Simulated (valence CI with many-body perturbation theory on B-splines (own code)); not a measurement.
Sg C: calculated level list

Level of theory: valence CI with perturbative core correlation (CI+MBPT): five valence electrons over a frozen Dirac-Fock core [He], radial functions for each j: 11 s, 11 p, 10 d, 8 f, 5 g, 2 h, with the one-electron correlation potential Σ1 (screened to all orders), the two-electron term Σ2, the three-electron term Σ3, Breit, model QED; selected single and double excitations, second order for the rest, scaled by the run's own slope (own B-spline code, finite nucleus).

No measured spectrum was set against this ion. As an estimate, large intervals hold to a few tenths of a per cent, small ones and those within an open d or f shell to about a per cent. Among the levels kept, up to 5700 cm⁻¹ of a level comes from second order outside the variational space, and about a tenth of that is noise between levels of different J, which matters for small intervals.

Levels 1 to 45 of 107, with energies above the lowest level, (2s^2 2p1/2^2 2p3/2) J=3/2. "Leading %" is the weight of the configuration and term that name the level; weights of strongly mixed levels are sums over their largest components and can fall short. In the jj column 3d3/2^4 stands for four electrons in 3d with j = 3/2. Lifetimes count E1, E2, E3, M1 and M2 decay at the calculated energies, and are blank where another channel may lead or the interval is too uncertain; long ones can be off by a factor of two.

| No. | Configuration | Term | J | E (eV) | Leading % | Lifetime | Leading jj |
| --- | --- | --- | --- | --- | --- | --- | --- |
| 1 | 2s2.2p3 | 2P° | 3/2 | 0 | 50 |  | 2s^2 2p1/2^2 2p3/2 (100 %) |
| 2 | 2s2.2p3 | 4S° | 3/2 | 8198 | 56 | 225 fs | 2s^2 2p1/2 2p3/2^2 (100 %) |
| 3 | 2s2.2p3 | 2D° | 5/2 | 8213 | 100 | 1.15 ps | 2s^2 2p1/2 2p3/2^2 (100 %) |
| 4 | 2s2.2p3 | 2P° | 1/2 | 8316 | 100 | 423 fs | 2s^2 2p1/2 2p3/2^2 (100 %) |
| 5 | 2s.2p4 | 4P | 5/2 | 8813 | 68 | 6.68 fs | 2s 2p1/2^2 2p3/2^2 (100 %) |
| 6 | 2s.2p4 | 2S | 1/2 | 8998 | 66 | 2.04 fs | 2s 2p1/2^2 2p3/2^2 (100 %) |
| 7 | 2s.2p4 | 2P | 3/2 | 9000 | 55 | 1.05 fs | 2s 2p1/2^2 2p3/2^2 (100 %) |
| 8 | 2s2.2p3 | 2P° | 3/2 | 16562 | 50 | 79.9 fs | 2s^2 2p3/2^3 (99 %) |
| 9 | 2s.2p4 | 4P | 3/2 | 17079 | 87 | 2.10 fs | 2s 2p1/2 2p3/2^3 (100 %) |
| 10 | 2s.2p4 | 2D | 5/2 | 17119 | 68 | 2.13 fs | 2s 2p1/2 2p3/2^3 (100 %) |
| 11 | 2s.2p4 | 2D | 3/2 | 17254 | 58 | 890 as | 2s 2p1/2 2p3/2^3 (100 %) |
| 12 | 2s.2p4 | 2P | 1/2 | 17256 | 66 | 881 as | 2s 2p1/2 2p3/2^3 (100 %) |
| 13 | 2s2.2p2.3s | 4P | 1/2 | 17389 | 45 | 625 as | 2s^2 2p1/2^2 3s (100 %) |
| 14 | 2s2.2p2.3p | 2P° | 1/2 | 17577 | 48 | 41.0 fs | 2s^2 2p1/2^2 3p1/2 (100 %) |
| 15 | 2p5 | 2P° | 3/2 | 17936 | 99 | 711 as | 2p1/2^2 2p3/2^3 (99 %) |
| 16 | 2s2.2p2.3p | 2P° | 3/2 | 20009 | 36 | 11.2 fs | 2s^2 2p1/2^2 3p3/2 (100 %) |
| 17 | 2s2.2p2.3d | 2D | 3/2 | 20144 | 44 | 850 as | 2s^2 2p1/2^2 3d3/2 (100 %) |
| 18 | 2s2.2p2.3d | 2D | 5/2 | 20665 | 38 | 152 as | 2s^2 2p1/2^2 3d5/2 (100 %) |
| 19 | 2s.2p4 | 4P | 1/2 | 25534 | 43 | 1.03 fs | 2s 2p3/2^4 (100 %) |
| 20 | 2s2.2p2.3s | 4P | 3/2 | 25635 | 88 | 1.07 fs | 2s^2 2p1/2 2p3/2 3s (100 %) |
| 21 | 2s2.2p2.3s | 2D | 5/2 | 25648 | 66 | 950 as | 2s^2 2p1/2 2p3/2 3s (100 %) |
| 22 | 2s2.2p2.3s | 2P | 1/2 | 25651 | 67 | 474 as | 2s^2 2p1/2 2p3/2 3s (100 %) |
| 23 | 2s2.2p2.3s | 2D | 3/2 | 25662 | 64 | 494 as | 2s^2 2p1/2 2p3/2 3s (100 %) |
| 24 | 2s2.2p2.3p | 4P° | 1/2 | 25814 | 50 | 54.1 fs | 2s^2 2p1/2 2p3/2 3p1/2 (100 %) |
| 25 | 2s2.2p2.3p | 4D° | 3/2 | 25817 | 52 | 50.0 fs | 2s^2 2p1/2 2p3/2 3p1/2 (100 %) |
| 26 | 2s2.2p2.3p | 2F° | 5/2 | 25824 | 51 | 45.8 fs | 2s^2 2p1/2 2p3/2 3p1/2 (100 %) |
| 27 | 2s2.2p2.3p | 2P° | 3/2 | 25925 | 43 | 25.8 fs | 2s^2 2p1/2 2p3/2 3p1/2 (99 %) |
| 28 | 2s2.2p2.4s | 4P | 1/2 | 26014 | 45 | 861 as | 2s^2 2p1/2^2 4s (100 %) |
| 29 | 2s2.2p2.4p | 2P° | 1/2 | 26086 | 48 | 1.45 fs | 2s^2 2p1/2^2 4p1/2 (100 %) |
| 30 | 2s.2p3.3s | 4P° | 5/2 | 26188 | 50 | 1.24 fs | 2s 2p1/2^2 2p3/2 3s (100 %) |
| 31 | 2p5 | 2P° | 1/2 | 26208 | 100 | 528 as | 2p1/2 2p3/2^4 (100 %) |
| 32 | 2s.2p3.3s | 2P° | 3/2 | 26242 | 35 | 524 as | 2s 2p1/2^2 2p3/2 3s (99 %) |
| 33 | 2s.2p3.3s | 2P° | 1/2 | 26355 | 44 | 405 as | 2s 2p1/2^2 2p3/2 3s (100 %) |
| 34 | 2s.2p3.3s | 2P° | 3/2 | 26376 | 41 | 721 as | 2s 2p1/2^2 2p3/2 3s (100 %) |
| 35 | 2s.2p3.3p | 2D | 5/2 | 26386 | 27 | 358 as | 2s 2p1/2^2 2p3/2 3p1/2 (100 %) |
| 36 | 2s.2p3.3p | 4P | 3/2 | 26391 | 30 | 898 as | 2s 2p1/2^2 2p3/2 3p1/2 (100 %) |
| 37 | 2s.2p3.3p | 2P | 1/2 | 26539 | 37 | 298 as | 2s 2p1/2^2 2p3/2 3p1/2 (100 %) |
| 38 | 2s.2p3.3p | 2D | 3/2 | 26539 | 37 | 419 as | 2s 2p1/2^2 2p3/2 3p1/2 (100 %) |
| 39 | 2s2.2p2.4p | 2P° | 3/2 | 27091 | 37 | 5.21 fs | 2s^2 2p1/2^2 4p3/2 (100 %) |
| 40 | 2s2.2p2.4d | 2D | 3/2 | 27143 | 44 | 1.13 fs | 2s^2 2p1/2^2 4d3/2 (100 %) |
| 41 | 2s2.2p2.4d | 2D | 5/2 | 27365 | 38 | 360 as | 2s^2 2p1/2^2 4d5/2 (100 %) |
| 42 | 2s2.2p2.4f | 2F° | 5/2 | 27386 | 43 | 677 as | 2s^2 2p1/2^2 4f5/2 (100 %) |
| 43 | 2s2.2p2.4f | 2F° | 7/2 | 27485 | 38 | 701 as | 2s^2 2p1/2^2 4f7/2 (100 %) |
| 44 | 2s2.2p2.3p | 4D° | 5/2 | 28237 | 50 | 10.8 fs | 2s^2 2p1/2 2p3/2 3p3/2 (100 %) |
| 45 | 2s2.2p2.3p | 2P° | 1/2 | 28242 | 38 | 10.6 fs | 2s^2 2p1/2 2p3/2 3p3/2 (100 %) |

The ionisation energy to 2s2.2p2 3P_0 of the next ion comes out as 36063 eV (NIST: 36100 ± 500 eV (theoretical)). All 107 levels together are meant to be complete up to 32988 eV.

Cost: a run of the calculation behind this took 95 s of wall time on one thread of Arm Neoverse V1. The host was shared, so the time is rough.
